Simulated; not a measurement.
Reactions of CH$_{4}$ClGeNS (`SC=[N][GeH2][Cl]`).

Computed with an electronic-structure code on PBE0-D4/def2-TZVP structures; ΔE is electronic, products minus reactants. CCSD(T)/CBS adds triple-zeta CCSD(T) − MP2 to the extrapolated MP2 energy (def2 sets, frozen cores). This one scheme is used for every species. Double bonds are as drawn, so ΔE can hold a change between cis and trans. Functionals use def2-TZVPP. def2 core potentials past Kr. For Ge, I outer-core shells are correlated without core-valence functions, which leaves a few kJ/mol of doubt a bond. Scalar relativity is left out up to krypton. One conformer a species, not always the lowest.

```csv
reaction,CCSD(T)/CBS(def2) (kcal/mol)
`S/C=[N]/[GeH2][Cl]` + `OC(F)(F)F` → `FC(F)(F)[O][GeH2][Cl]` + `N=CS`,-5.0
`S/C=[N]/[GeH2][Cl]` + `C#C` → `C#[C][GeH2][Cl]` + `N=CS`,?
`S/C=[N]/[GeH2][Cl]` + HI → `[Cl][GeH2][I]` + `N=CS`,-16.4
`S/C=[N]/[GeH2][Cl]` + `N[SiH](F)Cl` → `F[SiH](Cl)[NH][GeH2][Cl]` + `N=CS`,-2.5
```

Problem. Fill in the missing values. (An estimate is asked.)

Solution. Computed: `S/C=[N]/[GeH2][Cl]` + `C#C` → `C#[C][GeH2][Cl]` + `N=CS`: -0.6 kcal/mol.

Largest T1 diagnostic: 0.014, for `N=CS`.

Wall times of runs on species here: PBE0-D4/def2-TZVP vibrational analysis (7 runs), 3.6 s to 2.3 min each. They ran on 2 to 4 threads of AMD EPYC 7R13 (where recorded). Some shared hosts; development build.
